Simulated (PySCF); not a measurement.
Ground-state electric properties of a mixed set of molecules.

All values: PBE0/def2-SVPD (PySCF) at GFN2-xTB geometries, gas phase, one conformer each. Core orbitals are frozen in the response; Δα² is half the sum of the squared differences of the principal polarisabilities.

Question: Rank by HOMO energy, highest first.
A. `C#CC1(CS)CC1`
B. `C#C/C=C(/C#C)OCC`
C. `C#CC(C#C)[C@@H]1CCO1`
D. `CC(=S)[C@H]1[C@@H]2C[C@@H]21`

Answer: D (-6.26 eV), B (-6.44 eV), A (-6.82 eV), C (-7.37 eV).

Question: Rank by polarisability anisotropy Δα, highest first.
A. `C[C@H]1[C@@H](S1)C` (trans-2,3-dimethylthiirane)
B. `[CH:1]#[C:2][C:3]1([CH2:4][SH:5])[CH2:6][CH2:7]1` with C2–C3–C4–S5 -64°, C3–C4–S5–H -53°
C. `[CH:1]#[C:2][CH:3]([C:4]#[CH:5])[C@@H:6]1[CH2:7][CH2:8][O:9]1` with C2–C3–C6–C7 43°
D. `[CH3:1][C:2](=[S:3])[C@H:4]1[C@@H:5]2[CH2:6][C@H:7]12` with C1–C2–C4–C5 145°
E. `[CH:1]#[C:2]/[CH:3]=[C:4](/[C:5]#[CH:6])[O:7][CH2:8][CH3:9]` with C3–C4–O7–C8 6°, C4–O7–C8–C9 79°
F. `[CH3:1][c:2]1[cH:3][cH:4][cH:5][c:6]([CH:7]=[O:8])[cH:9]1` with C5–C6–C7–O8 0°

Answer: E (12.31 Å³), F (9.60 Å³), D (5.23 Å³), C (4.39 Å³), B (3.32 Å³), A (2.32 Å³).

All values together:

```csv
SMILES,formula,μ (D),HOMO (eV),LUMO (eV),α (Å³),Δα (Å³),electrons,α per electron (Å³)
C[C@@H]1S[C@H]1C,C4H8S,2.23,-6.44,0.20,10.13,2.32,48,0.211
CC(=S)[C@H]1[C@@H]2C[C@@H]21,C6H8S,2.46,-6.26,-1.98,13.08,5.23,60,0.218
C#CC1(CS)CC1,C6H8S,2.13,-6.82,0.35,13.01,3.32,60,0.217
Cc1cccc(C=O)c1,C8H8O,3.98,-7.46,-1.91,14.32,9.60,64,0.224
C#C/C=C(/C#C)OCC,C8H8O,0.83,-6.44,-1.36,15.52,12.31,64,0.243
C#CC(C#C)[C@@H]1CCO1,C8H8O,1.63,-7.37,0.44,13.19,4.39,64,0.206
COC1=C([SiH2]Cl)C1,C4H7ClOSi,0.57,-6.75,-0.06,13.38,5.05,70,0.191
```

Conformers: `[CH3:1][C:2](=[S:3])[C@H:4]1[C@@H:5]2[CH2:6][C@H:7]12` with C1–C2–C4–C5 145°; `[CH:1]#[C:2][C:3]1([CH2:4][SH:5])[CH2:6][CH2:7]1` with C2–C3–C4–S5 -64°, C3–C4–S5–H -53°; `[CH3:1][c:2]1[cH:3][cH:4][cH:5][c:6]([CH:7]=[O:8])[cH:9]1` with C5–C6–C7–O8 0°; `[CH:1]#[C:2]/[CH:3]=[C:4](/[C:5]#[CH:6])[O:7][CH2:8][CH3:9]` with C3–C4–O7–C8 6°, C4–O7–C8–C9 79°; `[CH:1]#[C:2][CH:3]([C:4]#[CH:5])[C@@H:6]1[CH2:7][CH2:8][O:9]1` with C2–C3–C6–C7 43°; `[CH3:1][O:2][C:3]1=[C:4]([SiH2:5][Cl:6])[CH2:7]1` with C1–O2–C3–C4 -1°, C3–C4–Si5–Cl6 -1°.

Q: How closely does the mean polarisability follow the number of electrons in this set?

A: The correlation coefficient is 0.78; α per electron runs from 0.191 to 0.243 Å³.

Run times: 7 timed runs behind this (TDDFT PBE0/def2-SVPD; inputs of 13 to 17 atoms) took 14 s to 3.8 min of wall time each (median 52 s), on one thread of various AMD EPYC, Arm Neoverse and Intel Xeon processors (where recorded). Some hosts were shared with other jobs, which can slow a run.
